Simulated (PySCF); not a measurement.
**Dipole polarisabilities along the alkaline earths, charge +2**

Calculated with PySCF 2.14 for the ground configurations, without spin-orbit coupling: coupled response for Hartree-Fock and DFT. Mean α in bohr³, C₆ of like pairs in atomic units.

| species | α UHF | α PBE | α PBE0 | C₆ UHF | C₆ PBE | C₆ PBE0 |
| --- | --- | --- | --- | --- | --- | --- |
| Be²⁺ 1s2 (aug-cc-pVDZ, non-relativistic) | 0.02003 | 0.02445 | 0.02308 | 0.001411 | 0.001944 | 0.001772 |
| Mg²⁺ [Ne] (aug-cc-pVDZ-DK, spin-free X2C) | 0.1218 | 0.1592 | 0.1460 | 0.02749 | 0.04229 | 0.03672 |
| Ca²⁺ [Ar] (aug-cc-pVDZ-X2C, spin-free X2C) | 2.949 | 3.022 | 2.984 | 8.525 | 8.790 | 8.639 |
| Sr²⁺ [Kr] (aug-cc-pVDZ-X2C, spin-free X2C) | 5.148 | 5.304 | 5.205 | 21.26 | 21.98 | 21.43 |
| Ba²⁺ [Xe] (aug-cc-pVDZ-X2C, spin-free X2C) | 9.771 | 9.913 | 9.770 | 60.89 | 61.60 | 60.44 |
| Ra²⁺ [Rn] (aug-cc-pVDZ-X2C, spin-free X2C) | 11.92 | 12.30 | 12.03 | 83.02 | 86.39 | 83.70 |
